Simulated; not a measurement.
Neutral radium, 88 electrons, occupied as [Rn] 5f1 6d1 (not the ground configuration).

Method: Dirac Kohn-Sham, PBE, spin-unpolarised, spherical densities, finite nucleus; open shells are shared between the two j in proportion to 2j + 1; Fermi nuclear charge, rms radius 5.7211 fm; computed with a radial shooting solver on a logarithmic mesh with Libxc functionals.

Energy parts (hartree):
part                       energy
total                 -25038.4971
kinetic                29959.3777
electron-nucleus      -63998.1886
Hartree                 9441.7855
exchange-correlation    -441.4717

Orbitals (lengths in bohr, moments of r in powers of bohr; <r^-3> diverges for s and p1/2; r(90%) holds 90 % of the orbital's charge):
orbital      occ.  eigenvalue (hartree)  r(90%)       <r^4>   <r^-3>    <1/r>
1s1/2           2             -3818.357  0.0269   2.478e-07        -    113.4
2s1/2           2             -701.1443  0.0954  0.00003437        -    28.42
2p1/2           2             -675.6091  0.0829  0.00001988        -    28.39
2p3/2           4             -562.6064  0.0957  0.00003509    30080    21.65
3s1/2           2             -173.9627   0.232    0.001227        -    10.38
3p1/2           2             -162.2559   0.224    0.001048        -    10.30
3p3/2           4             -136.5343   0.248    0.001588     7319    8.523
3d3/2           4             -117.5022   0.223    0.001019     1296    8.426
3d5/2           6             -112.1675   0.229    0.001150     1022    8.052
4s1/2           2             -42.74061   0.493     0.02563        -    4.438
4p1/2           2             -37.51909   0.497     0.02641        -    4.331
4p3/2           4             -30.97141   0.547     0.03882     1879    3.719
4d3/2           4             -22.51732   0.561     0.04217    308.2    3.533
4d5/2           6             -21.30081   0.576     0.04705    237.0    3.402
4f5/2           6             -10.23594   0.602     0.05618    56.30    3.112
4f7/2           8              -9.93349   0.610     0.05936    52.97    3.062
5s1/2           2              -8.95713    1.04      0.5088        -    1.926
5p1/2           2              -7.01293    1.10      0.6334        -    1.813
5p3/2           4              -5.57732    1.21      0.9482    409.3    1.589
5d3/2           4              -2.74860    1.44       1.846    52.66    1.352
5d5/2           6              -2.54466    1.48       2.099    39.87    1.304
6s1/2           2              -1.37286    2.40       14.53        -   0.7830
6p1/2           2              -0.86056    2.78       25.97        -   0.6786
6p3/2           4              -0.65487    3.16       43.27    56.34   0.5892
6d3/2         0.4              -0.13845    5.69       457.3    2.956   0.3500
6d5/2         0.6              -0.12736    5.97       557.6    2.137   0.3332
5f5/2    0.428571              -0.01516    22.9      116900  0.03926  0.08268
5f7/2    0.571429              -0.01501    23.1      121100  0.02261  0.07728

The highest occupied level is 5f7/2 at -0.408 eV. The electron density at the nucleus is 4.434e+06 e/bohr^3. The density falls to 0.001 e/bohr^3 at r = 4.52 bohr. Summed over all electrons, <r^2> = 361.6 bohr^2, which gives a Langevin (diamagnetic) susceptibility term of -286 x 10^-6 cm^3/mol.

The run behind this took 0.28 s (wall time) on one thread (processor not recorded).
